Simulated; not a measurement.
Species: Cm2+. Configuration: [Rn] 5f6 7s2 (not the ground configuration).

All-electron calculation, Dirac Kohn-Sham, PBE, spin-unpolarised, spherical densities, finite nucleus; open shells fill j = l - 1/2 first; Fermi nuclear charge, rms radius 5.8153 fm. Program: a radial shooting solver on a logarithmic mesh with Libxc functionals.

Energy parts (eV):
total: -852765.95
kinetic: 1068331.91
electron-nucleus: -2220814.50
Hartree: 313792.96
exchange-correlation: -14076.31

Orbitals (lengths in bohr, moments of r in powers of bohr; r(max) is where P^2 peaks):
orbital  occ.  eigenvalue (eV)    r(max)       <r^4>      <r>  small-component weight
1s1/2       2        -128383.4  0.007512   1.560e-07  0.01281                1.41e-01
2s1/2       2        -24394.40   0.04546  0.00002069  0.05290                3.34e-02
2p1/2       2        -23588.71   0.03201  0.00001164  0.04254                3.37e-02
2p3/2       4        -18849.76   0.04148  0.00002369  0.05333                2.79e-02
3s1/2       2        -6261.378    0.1286   0.0007344   0.1380                1.16e-02
3p1/2       2        -5887.130    0.1186   0.0006163   0.1292                1.15e-02
3p3/2       4        -4783.078    0.1373    0.001033   0.1486                9.84e-03
3d3/2       4        -4187.834    0.1053   0.0006461   0.1278                9.74e-03
3d5/2       6        -3969.366    0.1102   0.0007469   0.1334                9.33e-03
4s1/2       2        -1653.782    0.2856     0.01458   0.2987                4.27e-03
4p1/2       2        -1481.500    0.2810     0.01465   0.2961                4.17e-03
4p3/2       4        -1187.466    0.3167     0.02326   0.3337                3.52e-03
4d3/2       4        -912.9499    0.3038     0.02379   0.3287                3.30e-03
4d5/2       6        -859.6623    0.3138     0.02695   0.3397                3.15e-03
4f5/2       6        -498.2668    0.2642     0.02667   0.3250                2.81e-03
4f7/2       8        -483.8783    0.2686     0.02831   0.3303                2.75e-03
5s1/2       2        -393.7247    0.5866      0.2485   0.6141                1.43e-03
5p1/2       2        -324.3881    0.6006      0.2916   0.6350                1.33e-03
5p3/2       4        -251.1220    0.6730      0.4667   0.7143                1.10e-03
5d3/2       4        -149.0016    0.7186      0.7443   0.7880                8.96e-04
5d5/2       6        -138.0170    0.7417      0.8540   0.8152                8.45e-04
6s1/2       2         -76.1728     1.229       5.558    1.331                3.63e-04
6p1/2       2         -55.1159     1.328       8.543    1.468                2.97e-04
6p3/2       4         -42.3888     1.517       15.17    1.692                2.24e-04
5f5/2       6         -28.4464    0.9028       4.986    1.154                4.46e-04
5f7/2       0         -26.9494    0.9199       5.573    1.183                4.27e-04
7s1/2       2         -18.2650     2.872       172.0    3.148                6.78e-05

The highest occupied level is 7s1/2 at -18.265 eV. The configuration is held as typed, so some empty levels lie below it. The electron density at the nucleus is 8.672e+06 e/bohr^3.

Time and hardware: the run behind this took 0.21 s on one thread (processor not recorded).
